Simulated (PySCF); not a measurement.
Species: `COC1=CC(CO)=CCC1`. The columns A, B, C and D hold Mulliken, IAO, Hirshfeld and ESP-fitted charges (e) of one PBE0/pcSseg-1 density (PySCF), in a shuffled order. Coordinates in Å (GFN2-xTB); the density's dipole moment is (-2.06, -0.61, -0.77) D.

```tsv
atom	x	y	z	A	B	C	D
C1	-3.063	-1.023	0.447	-0.208	-0.038	-0.033	-0.127
O2	-2.516	0.256	0.241	-0.320	-0.481	-0.101	-0.348
C3	-1.166	0.361	0.125	+0.220	+0.168	+0.086	+0.543
C4	-0.270	-0.631	0.188	-0.287	-0.125	-0.111	-0.621
C5	1.148	-0.337	0.049	-0.021	-0.363	-0.019	+0.146
C6	2.104	-1.433	0.448	-0.047	+0.240	+0.001	+0.069
O7	3.435	-1.226	0.046	-0.544	-0.455	-0.225	-0.595
C8	1.550	0.842	-0.428	-0.196	-0.131	-0.072	-0.327
C9	0.553	1.873	-0.869	-0.259	-0.148	-0.069	+0.093
C10	-0.716	1.790	-0.026	-0.270	-0.152	-0.073	-0.300
H11	-4.141	-0.883	0.507	+0.164	+0.133	+0.056	+0.128
H12	-2.700	-1.465	1.380	+0.136	+0.109	+0.044	+0.089
H13	-2.828	-1.695	-0.385	+0.136	+0.110	+0.043	+0.097
H14	-0.551	-1.660	0.346	+0.140	+0.072	+0.035	+0.195
H15	2.138	-1.512	1.540	+0.158	+0.136	+0.047	+0.114
H16	1.731	-2.393	0.055	+0.119	+0.105	+0.033	+0.060
H17	3.441	-1.056	-0.903	+0.346	+0.225	+0.158	+0.389
H18	2.598	1.073	-0.547	+0.144	+0.065	+0.034	+0.131
H19	0.981	2.873	-0.796	+0.146	+0.124	+0.045	+0.050
H20	0.309	1.696	-1.924	+0.139	+0.131	+0.036	+0.021
H21	-0.524	2.192	0.974	+0.149	+0.141	+0.042	+0.100
H22	-1.523	2.374	-0.469	+0.155	+0.134	+0.044	+0.090
```

Task: Which column most likely holds the ESP-fitted charges?

Result: D. Σ q r misses the density's dipole by 0.03 D (D), 0.55 D (A), 0.71 D (C), 1.15 D (B). Charges fitted to the outside potential are the only set here that is tied to the molecule's multipoles.

Task: And the Hirshfeld charges?

Result: C. The mean sizes are 0.064 e (C), 0.172 e (B), 0.196 e (A), 0.211 e (D), and Hirshfeld charges are commonly the smallest of these schemes.

As computed, A = IAO, B = Mulliken, C = Hirshfeld, D = ESP-fitted. Hydrogens on carbon: IAO +0.12 to +0.16, Mulliken +0.06 to +0.14, Hirshfeld +0.03 to +0.06, ESP-fitted +0.02 to +0.19 e.

The IAO scheme projects the occupied orbitals on a minimal set of polarised atomic orbitals and counts the electrons in each atom's part of it. The ESP scheme is a least-squares fit of atom-centred charges to the potential on four shells outside the van der Waals surface, with the total charge fixed.

One conformer (not necessarily the lowest) at the GFN2-xTB geometry, without solvent, vibrations or thermal averaging.

Shape of the structure used: `[CH3:1][O:2][C:3]1=[CH:4][C:5]([CH2:6][OH:7])=[CH:8][CH2:9][CH2:10]1`: C1–O2–C3–C4 0°, C4–C5–C6–O7 167°, H–O7–C6–C5 -53°.

Time and hardware: the PBE0/pcSseg-1 NMR shielding run behind this (22 atoms in its input) needed 2.2 min of wall time on one thread (processor not recorded).
